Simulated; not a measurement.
Reactions of F2HNbO2 (`[O]=[Nb]([OH])([F])[F]`).

Program: an electronic-structure code. Geometries: PBE0-D4/def2-TZVP. ΔE: electronic, gas phase. CBS: MP2 limit from def2 TZ/QZ plus the TZ coupled-cluster correction, frozen cores. This one scheme is used for every species. DFT in def2-TZVPP. def2 core potentials past Kr. For Nb outer-core shells are correlated without core-valence functions, which leaves a few kJ/mol of doubt a bond. Each species was taken in one conformer, which may not be the lowest.

| reaction | revPBE-D4 (kcal/mol) | CCSD(T)/CBS(def2) (kcal/mol) |
| --- | --- | --- |
| `[O]=[Nb]([OH])([F])[F]` + CH₄ → `[CH3][Nb](=[O])([OH])[F]` + H–F | 44.5 | 41.5 |
| `[O]=[Nb]([OH])([F])[F]` + H–F → `[O]=[Nb]([F])([F])[F]` + H₂O | -6.8 | -5.4 |
| `[O]=[Nb]([OH])([F])[F]` + NH₃ → `[NH2][Nb](=[O])([OH])[F]` + H–F | 19.3 | 17.0 |
| `[O]=[Nb]([OH])([F])[F]` + HCl → `[O]=[Nb]([F])([F])[Cl]` + H₂O | -3.8 | -4.5 |
| `[O]=[Nb]([OH])([F])[F]` + H₂O → `[O]=[Nb]([OH])([OH])[F]` + H–F | 8.5 | 7.1 |
| `[O]=[Nb]([OH])([F])[F]` + HCl → `[O]=[Nb]([OH])([F])[Cl]` + H–F | 2.5 | 0.4 |

Largest T1 diagnostic: 0.022, for `[O]=[Nb]([OH])([OH])[F]`.

Wall times of runs on species here: PBE0-D4/def2-TZVP vibrational analysis (12 runs), 0.8 s to 3.5 min each. They ran on 2 to 4 threads of various AMD EPYC, Arm Neoverse and Intel Xeon processors (where recorded), plus one NVIDIA H100 GPU for one of the runs. Some shared hosts and GPUs; development build.
